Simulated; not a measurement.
Relaxation of diiodomethane (multiplicity 1). Method: PBE0/def2-TZVP with def2 ECPs, unrestricted.

Input:
```yaml
crystal:
  periodic: [false, false, false]
  atoms:
    - { symbol: I, position_ang: [-1.7654, 0.9298, -0.0178] }
    - { symbol: C, position_ang: [-0.019, -0.2316, -0.0187] }
    - { symbol: I, position_ang: [1.7841, 0.8984, -0.0121] }
    - { symbol: H, position_ang: [0.0177, -0.779, 0.8843] }
    - { symbol: H, position_ang: [-0.0174, -0.8176, -0.8357] }
basis:
  gaussian: { orbitals: def2-TZVP }
hamiltonian:
  xc: pbe0
magnetization:
  spin_polarized: true
  initial_magnetization: 0
relax:
  f_tol: 0.004
  max_steps: 150
  escape_saddle: false
```

Output:

```
[...]
integrals: 0.06 GiB planned
1104 factors; their error is unknown
mean field: 0.82 GiB planned
mean field evaluation 1: about -17266.9137 eV, gradient 2.9e1 eV
mean field evaluation 2: about -17259.8976 eV, gradient 4.6e1 eV
mean field evaluation 4: about -17270.6467 eV, gradient 1.8e0 eV
mean field evaluation 8: about -17270.6578 eV, gradient 2.4e-2 eV
mean field evaluation 16: about -17271.2050 eV, gradient 1.5e-4 eV
mean field -17271.20496906 eV, -634.7050757698 hartree, gradient 4.1e-5 eV, S^2 0.000000; 0 other end points of the search recorded, 0 dependent functions left out
the calculation of the forces begins
reference -17271.20499261 eV, -634.7050766353 hartree; 29, 29 occupied and 114, 114 virtual orbitals, 1104 factors
relax step   1: F+E_penalty+E_count = -17271.20496906 eV  Δ(F+E_penalty+E_count) = +0.000e0 eV  max|allowed force component| = 2.811e0 eV/Å  Δτ_max = 0.0000 Å  (31 SCF iters, accepted)
these checks for a lower state are left out or cut short: starts, cluster_reference, orbital_swaps, neighbouring_geometries, increment
integrals: 0.06 GiB planned
1104 factors; their error is unknown
mean field: 0.82 GiB planned
mean field -17271.34031853 eV, -634.7100497711 hartree, gradient 2.6e-5 eV, S^2 0.000000; 0 other end points of the search recorded, 0 dependent functions left out
the calculation of the forces begins
reference -17271.34034220 eV, -634.7100506409 hartree; 29, 29 occupied and 114, 114 virtual orbitals, 1104 factors
relax step   2: F+E_penalty+E_count = -17271.34031853 eV  Δ(F+E_penalty+E_count) = -1.353e-1 eV  max|allowed force component| = 6.047e-1 eV/Å  Δτ_max = 0.0602 Å  (35 SCF iters, accepted)
these checks for a lower state are left out or cut short: starts, cluster_reference, orbital_swaps, neighbouring_geometries, increment
integrals: 0.06 GiB planned
1104 factors; their error is unknown
mean field: 0.82 GiB planned
mean field evaluation 32: about -17271.3558 eV, gradient 2.7e-5 eV
mean field -17271.35581326 eV, -634.7106191917 hartree, gradient 2.7e-5 eV, S^2 0.000000; 0 other end points of the search recorded, 0 dependent functions left out
the calculation of the forces begins
reference -17271.35583681 eV, -634.7106200573 hartree; 29, 29 occupied and 114, 114 virtual orbitals, 1104 factors
relax step   3: F+E_penalty+E_count = -17271.35581326 eV  Δ(F+E_penalty+E_count) = -1.549e-2 eV  max|allowed force component| = 8.413e-3 eV/Å  Δτ_max = 0.0344 Å  (34 SCF iters, accepted)
these checks for a lower state are left out or cut short: starts, cluster_reference, orbital_swaps, neighbouring_geometries, increment
integrals: 0.06 GiB planned
1104 factors; their error is unknown
mean field: 0.82 GiB planned
mean field -17271.35582781 eV, -634.7106197265 hartree, gradient 1.2e-5 eV, S^2 0.000000; 0 other end points of the search recorded, 0 dependent functions left out
the calculation of the forces begins
reference -17271.35585137 eV, -634.7106205923 hartree; 29, 29 occupied and 114, 114 virtual orbitals, 1104 factors
relax step   4: F+E_penalty+E_count = -17271.35582781 eV  Δ(F+E_penalty+E_count) = -1.455e-5 eV  max|allowed force component| = 2.741e-3 eV/Å  Δτ_max = 0.0015 Å  (35 SCF iters, accepted)
integrals: 0.06 GiB planned
1104 factors; their error is unknown
mean field: 0.82 GiB planned
mean field -17271.35582781 eV, -634.7106197265 hartree, gradient 1.3e-5 eV, S^2 0.000000; 1 other end points of the search recorded, 0 dependent functions left out
the calculation of the forces begins
reference -17271.35585137 eV, -634.7106205923 hartree; 29, 29 occupied and 114, 114 virtual orbitals, 1104 factors
Total energy: -17271.35585137 eV, -634.7106205923 hartree
Atom 0 at    -1.786738     0.939169    -0.015083 Å, force     0.001908    -0.001471     0.000509 eV/Å
Atom 1 at    -0.001904    -0.210289     0.004488 Å, force     0.002151    -0.000464     0.001532 eV/Å
Atom 2 at     1.801787     0.909191    -0.024106 Å, force    -0.000687     0.000462    -0.000039 eV/Å
Atom 3 at    -0.004038    -0.800182     0.913762 Å, force    -0.002188     0.001736     0.000739 eV/Å
Atom 4 at    -0.009107    -0.837888    -0.879060 Å, force    -0.001184    -0.000263    -0.002741 eV/Å
Dipole moment:    -0.002174    -0.245912     0.005201 e Å
```

Vibrations at the relaxed geometry, end of the output:

```
1104 factors; their error is unknown
mean field: 0.82 GiB planned
mean field evaluation 224: about -17271.3558 eV, gradient 7.0e-4 eV
mean field -17271.35575603 eV, -634.7106170887 hartree, gradient 2.8e-6 eV, S^2 0.000000; 0 other end points of the search recorded, 0 dependent functions left out
the calculation of the forces begins
reference -17271.35577959 eV, -634.7106179546 hartree; 29, 29 occupied and 114, 114 virtual orbitals, 1104 factors
Total energy: -17271.35585137 eV, -634.7106205924 hartree
Atom 0 at    -1.786738     0.939169    -0.015083 Å, force     0.001908    -0.001472     0.000509 eV/Å
Atom 1 at    -0.001904    -0.210289     0.004488 Å, force     0.002151    -0.000464     0.001536 eV/Å
Atom 2 at     1.801787     0.909191    -0.024105 Å, force    -0.000687     0.000461    -0.000040 eV/Å
Atom 3 at    -0.004038    -0.800182     0.913762 Å, force    -0.002188     0.001736     0.000737 eV/Å
Atom 4 at    -0.009107    -0.837888    -0.879060 Å, force    -0.001183    -0.000262    -0.002742 eV/Å
Dipole moment:    -0.002174    -0.245912     0.005201 e Å
Vibrations: 118.08 505.59 604.65 726.56 1062.47 1139.86 1408.82 3148.72 3237.83 cm⁻¹, zero-point energy 0.740965 eV
```

Outcome: the intended bonds are there; minimum. Spin–orbit coupling is left out, which matters for heavy atoms. No other multiplicity that converged ends lower. <S²> = 0.00. Bonds are judged by distance (1.2 times the sum of covalent radii, 1.32 for bridging hydrogen, 1.5 where pieces are held stiffly; atoms across a flat four-ring of two O, N, S or halogen bridges, and doubly bridged s-block atoms, are not joined).
